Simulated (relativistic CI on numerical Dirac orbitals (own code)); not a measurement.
## Electric-dipole transitions in Rf XLV

Computed by Dirac-Coulomb-Breit CI, orbitals from a KLI potential per configuration, a model potential for QED, unscaled Slater integrals (own radial code, finite nucleus).

CI space (outside the closed core [Kr]): 4d10.4f14, 4d10.4f13.5s, 4d10.4f12.5s2, 4d10.4f13.5p, 4d10.4f12.5s.5p, 4d10.4f13.5d, 4d9.4f14.5s, 4d10.4f12.5p2, 4d10.4f12.5s.5d, 4d9.4f13.5s2, 4d10.4f13.5f, 4d10.4f12.5p.5d, 4d9.4f13.5s.5p, 4d9.4f14.5p, 4d10.4f13.6s, 4d10.4f13.5g. Levels of other configurations are missing.

| λ vac (Å) | Lower | Upper | A (s⁻¹) | gf | Branching (%) |
| --- | --- | --- | --- | --- | --- |
| 23.813 | 4d10.4f13.5s 3F°_3 [5] | 4d9.4f14.5s 3D_2 [109] | 5.99e+12 | 2.55e+00 | 93.0 |
| 26.999 | 4d10.4f13.5s 1F°_3 [3] | 4d9.4f14.5s 1D_2 [85] | 4.44e+12 | 2.43e+00 | 95.5 |
| 27.016 | 4d10.4f13.5p 3D_3 [6] | 4d9.4f14.5p 3P°_2 [113] | 4.71e+12 | 2.58e+00 | 94.5 |
| 27.043 | 4d10.4f13.5p 3G_4 [7] | 4d9.4f14.5p 3F°_3 [114] | 4.38e+12 | 3.36e+00 | 90.7 |
| 27.044 | 4d10.4f13.5s 3F°_4 [2] | 4d9.4f14.5s 3D_3 [84] | 4.22e+12 | 3.24e+00 | 92.1 |
| 38.782 | 4d10.4f13.5p 3G_4 [7] | 4d10.4f13.5d 3G°_4 [39] | 1.58e+12 | 3.21e+00 | 57.0 |
| 38.841 | 4d10.4f13.5p 3D_3 [6] | 4d10.4f13.5d 3F°_3 [36] | 2.01e+12 | 3.18e+00 | 76.0 |
| 39.101 | 4d10.4f13.5p 3G_3 [8] | 4d10.4f13.5d 3H°_4 [52] | 2.69e+12 | 5.54e+00 | 97.6 |
| 39.147 | 4d10.4f13.5p 3G_4 [7] | 4d10.4f13.5d 3H°_5 [34] | 2.68e+12 | 6.78e+00 | 97.8 |
| 39.399 | 4d10.4f13.5p 3D_3 [6] | 4d10.4f13.5d 3P°_2 [33] | 2.36e+12 | 2.75e+00 | 97.7 |
| 44.919 | 4d10.4f12.5s2 3H_6 [18] | 4d10.4f12.5s.5p 3H°_6 [136] | 2.25e+12 | 8.86e+00 | 99.9 |
| 44.922 | 4d10.4f12.5s2 3H_5 [22] | 4d10.4f12.5s.5p 3H°_5 [177] | 2.00e+12 | 6.66e+00 | 92.9 |
| 45.067 | 4d10.4f12.5s2 3F_4 [19] | 4d10.4f12.5s.5p 3G°_5 [138] | 1.93e+12 | 6.46e+00 | 86.0 |
| 45.181 | 4d10.4f12.5s2 3F_4 [19] | 4d10.4f12.5s.5p 3F°_4 [137] | 1.92e+12 | 5.29e+00 | 99.9 |
| 45.221 | 4d10.4f12.5s2 1G_4 [23] | 4d10.4f12.5s.5p 3G°_5 [179] | 2.02e+12 | 6.82e+00 | 91.7 |
| 45.270 | 4d10.4f12.5s2 3H_5 [22] | 4d10.4f12.5s.5p 3I°_6 [170] | 2.21e+12 | 8.83e+00 | 100.0 |
| 45.298 | 4d10.4f12.5s2 1I_6 [26] | 4d10.4f12.5s.5p 1K°_7 [193] | 2.13e+12 | 9.83e+00 | 100.0 |
| 45.318 | 4d10.4f12.5s2 3H_6 [18] | 4d10.4f12.5s.5p 3I°_7 [134] | 2.21e+12 | 1.02e+01 | 100.0 |
| 45.477 | 4d10.4f12.5s2 3H_6 [18] | 4d10.4f12.5s.5p 3G°_5 [132] | 1.66e+12 | 5.65e+00 | 84.6 |
| 45.486 | 4d10.4f12.5s2 1I_6 [26] | 4d10.4f12.5s.5p 1H°_5 [190] | 1.84e+12 | 6.28e+00 | 96.3 |
| 45.687 | 4d10.4f13.5s 3F°_4 [2] | 4d10.4f13.5p 3F_4 [13] | 9.63e+11 | 2.71e+00 | 59.5 |
| 45.874 | 4d10.4f13.5s 1F°_3 [3] | 4d10.4f13.5p 3F_4 [13] | 6.53e+11 | 1.85e+00 | 40.4 |
| 46.217 | 4d10.4f13.5s 1F°_3 [3] | 4d10.4f13.5p 1F_3 [12] | 1.20e+12 | 2.68e+00 | 77.7 |
| 46.368 | 4d10.4f13.5s 3F°_4 [2] | 4d10.4f13.5p 3G_5 [10] | 1.56e+12 | 5.53e+00 | 100.0 |
| 46.376 | 4d10.4f13.5s 3F°_3 [5] | 4d10.4f13.5p 3G_4 [15] | 1.56e+12 | 4.52e+00 | 99.7 |
| 46.533 | 4d10.4f13.5s 1F°_3 [3] | 4d10.4f13.5p 1D_2 [11] | 1.45e+12 | 2.36e+00 | 99.6 |
| 59.901 | 4d10.4f13.5d 3H°_5 [34] | 4d10.4f13.5f 3I_6 [169] | 1.10e+12 | 7.72e+00 | 95.3 |
| 70.377 | 4d10.4f13.5p 3G_5 [10] | 4d10.4f13.5d 3H°_6 [67] | 4.86e+11 | 4.69e+00 | 99.7 |
| 70.421 | 4d10.4f13.5p 3G_4 [15] | 4d10.4f13.5d 3H°_5 [92] | 6.70e+11 | 5.48e+00 | 99.7 |
| 70.424 | 4d10.4f13.5p 3F_4 [13] | 4d10.4f13.5d 3G°_5 [72] | 4.69e+11 | 3.83e+00 | 69.4 |

Terms are leading LS components. Brackets give the number of a level in order of energy, since labels repeat. The list gives strong lines, with weight on those to low levels, without lines whose two gauges differ by over a factor of 2.5, among the lowest 200 of 1519 levels, so that lines to higher ones, which can be the strongest, are missing. Levels whose partners in the same complex of configurations lie outside the list can be far off, and so can their lines. Rates are taken at the computed energies, electric ones in the length gauge.

At this charge energies of transitions that change n are usually good to better than 1 %, and those within a shell (Δn = 0) to a few per cent.

(1) From the table, what is the radiative lifetime of 4d10.4f13.5p 3F_4?

Results:

(1) The listed rates from this level add up to about 1.62e+12 s⁻¹, 100 % of its decay; with all channels τ = 6.18e-13 s.

LS names give the leading component of a level, which can be under half, so a name can repeat, a term be missing and a line seem to break the LS rules.

Run time: the run behind this took 1.1 s of wall time on one thread (processor not recorded).
